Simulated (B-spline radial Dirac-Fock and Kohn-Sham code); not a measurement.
## X-ray scattering factor of No⁹²⁺

System: nobelium as No⁹²⁺ in the configuration [He] 2s2 2p6.

Input of the calculation (task.json; shells as n, l, electrons):

```json
{"items": [{
  "Z": 102,
  "q": 92,
  "cfg": [[1, 0, 2], [2, 0, 2], [2, 1, 6]],
  "A": 259,
  "rrms": 5.8989,
  "do": ["scatter"],
  "s": [0.0, 0.06, 0.08, 0.1, 0.12, 0.15, 0.19, 0.24, 0.3, 0.38, 0.47, 0.59, 0.75, 0.94, 1.18, 1.48, 1.87, 2.34, 2.95, 3.7, 4.66, 5.85, 7.36],
  "pz": [0, 0.1, 0.2, 0.3, 0.4, 0.5, 0.6, 0.8, 1.0, 1.2, 1.4, 1.6, 1.8, 2.0, 2.5, 3.0, 4.0, 5.0, 7.0, 10.0, 15.0, 20.0, 30.0, 40.0, 60.0, 100.0],
  "hv_scatter": [1000, 2000, 5000, 10000, 17479.3, 20000, 30000, 1000000]
}]}
```

Launch: `python xray_run.py task.json out`

These are calculated numbers from a radial B-spline solver; the model is Dirac-Fock densities. f₀ is the Fourier transform of the spherical electron density, S the Waller-Hartree incoherent function, and s = sin θ/λ.

```tsv
s (Å⁻¹)	f₀	S
0	10.000	0.000
0.06	9.999	0.001
0.08	9.999	0.001
0.1	9.998	0.002
0.12	9.998	0.003
0.15	9.997	0.004
0.19	9.994	0.007
0.24	9.991	0.011
0.3	9.986	0.017
0.38	9.978	0.027
0.47	9.966	0.041
0.59	9.946	0.065
0.75	9.914	0.104
0.94	9.865	0.163
1.18	9.788	0.254
1.48	9.669	0.395
1.87	9.480	0.618
2.34	9.202	0.939
2.95	8.775	1.423
3.7	8.170	2.088
4.66	7.321	2.983
5.85	6.244	4.063
7.36	4.982	5.266
```

f₀ starts at the number of electrons, 10, and has fallen to half at s ≈ 7.34 Å⁻¹. The sum of ⟨r²⟩ over the electrons is 0.02099 bohr².
